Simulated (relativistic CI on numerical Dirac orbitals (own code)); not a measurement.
Method of calculation: Dirac-Coulomb-Breit CI, separate exchange-only KLI orbitals for each configuration, QED by a radiative potential, unscaled Slater integrals (own radial code, finite nucleus).

Configuration list (outside the closed core 1s2): 2s²2p⁶, 2s²2p⁵3s, 2s²2p⁵3p, 2s²2p⁵3d, 2s2p⁶3s, 2s2p⁶3p, 2s2p⁶3d, 2s²2p⁵4s, 2s²2p⁵4p, 2s²2p⁵4d, 2s²2p⁵4f, 2s²2p⁴3s², 2s²2p⁴3s3p, 2s²2p⁵5s, 2s²2p⁴3s3d, 2s²2p⁵5p, 2s²2p⁴3p², 2s²2p⁵5d, 2s²2p⁵5f, 2s²2p⁵5g, 2s2p⁶4s, 2s2p⁶4p, 2s²2p⁴3p3d, 2s2p⁶4d, 2s2p⁶4f, 2s2p⁵3s², 2s²2p⁴3d², 2s2p⁵3s3p, 2s2p⁵3s3d, 2s2p⁵3p², 2s2p⁶5s, 2s2p⁵3p3d, 2s2p⁶5p, 2s2p⁶5d, 2s2p⁶5f, 2s2p⁶5g. Levels of other configurations are missing.

At this charge energies of transitions that change n are usually good to better than 1 %, and those within a shell (Δn = 0) to a few per cent.

Outline of the computed level scheme of Fr LXXVIII. Lowest level of each configuration: 2s²2p⁶ ¹S0 at 0.0 eV; 2s²2p⁵3s ³P°2 at 11526.5 eV; 2s²2p⁵3p ³P1 at 11721.5 eV; 2s²2p⁵3d ³P°0 at 12744.2 eV; 2s2p⁶3s ³S1 at 15129.9 eV; 2s2p⁶3p ³P°1 at 15328.3 eV; 2s2p⁶3d ³D1 at 16360.9 eV; 2s²2p⁵4s ³P°2 at 16469.4 eV; 2s²2p⁵4p ³P1 at 16549.0 eV.

Some strong electric-dipole decays among the lowest 45 levels: 2s²2p⁵3d ¹P°1 → 2s²2p⁶ ¹S0 (5.5e+15 s⁻¹); 2s²2p⁵3d ³D°1 → 2s²2p⁶ ¹S0 (3.4e+15 s⁻¹); 2s2p⁶3p ³P°1 → 2s²2p⁶ ¹S0 (1.0e+15 s⁻¹); 2s2p⁶3p ¹P°1 → 2s²2p⁶ ¹S0 (8.2e+14 s⁻¹); 2s²2p⁵3s ¹P°1 → 2s²2p⁶ ¹S0 (3.5e+14 s⁻¹); 2s²2p⁵3d ³P°1 → 2s²2p⁶ ¹S0 (2.8e+14 s⁻¹); 2s²2p⁵4p ³P1 → 2s²2p⁵3s ³P°2 (1.2e+14 s⁻¹); 2s²2p⁵4s ¹P°1 → 2s²2p⁶ ¹S0 (1.2e+14 s⁻¹).

LS names give the leading component of a level, which can be under half, so a name can repeat, a term be missing and a line seem to break the LS rules.

Time and hardware: the calculation behind this needed 1.7 s (wall time) on one thread (processor not recorded).
